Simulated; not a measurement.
C3H7BO, SMILES `BC1(O)CC1` at its PBE0-D4/def2-TZVP geometry, where that method's forces vanish. Total charge 0; spin multiplicity 1.

```xyz
12

B     0.8837    0.9099   -0.4889
C     0.5358   -0.3223    0.2950
O     0.6540   -0.4243    1.6500
C    -0.4845   -1.2068   -0.2738
C    -0.9568    0.2309   -0.2153
H     1.2429    1.8741    0.1317
H     0.9555    0.8868   -1.6805
H     1.1764    0.3259    1.9528
H    -0.9333   -1.9144    0.4134
H    -0.3154   -1.5866   -1.2742
H    -1.2220    0.6939   -1.1566
H    -1.5365    0.5331    0.6464
```

Q: What forces (eV/Å) does ωB97M-V/def2-TZVPP give on these atoms? (Best estimate.)

A: the program gave:
```
B1   0.124  0.132 -0.084
C2   0.090  0.035 -0.294
O3   0.039  0.072  0.296
C4  -0.046 -0.260 -0.067
C5  -0.216  0.200  0.006
H6  -0.044 -0.111 -0.057
H7  -0.010 -0.011  0.140
H8  -0.036 -0.062  0.005
H9   0.047  0.062 -0.048
H10 -0.017  0.035  0.080
H11  0.026 -0.048  0.094
H12  0.043 -0.041 -0.070
```

Wall times of runs on this molecule (12 atoms): PBE0-D4/def2-TZVPP single point, 2.5 s; wB97M-V/def2-TZVPP single point, 10 s; PBE0-D4/def2-TZVP relaxation, 40 s. They ran on 4 threads of Arm Neoverse V1. The hosts were shared, so the times are rough. The program was a development build.
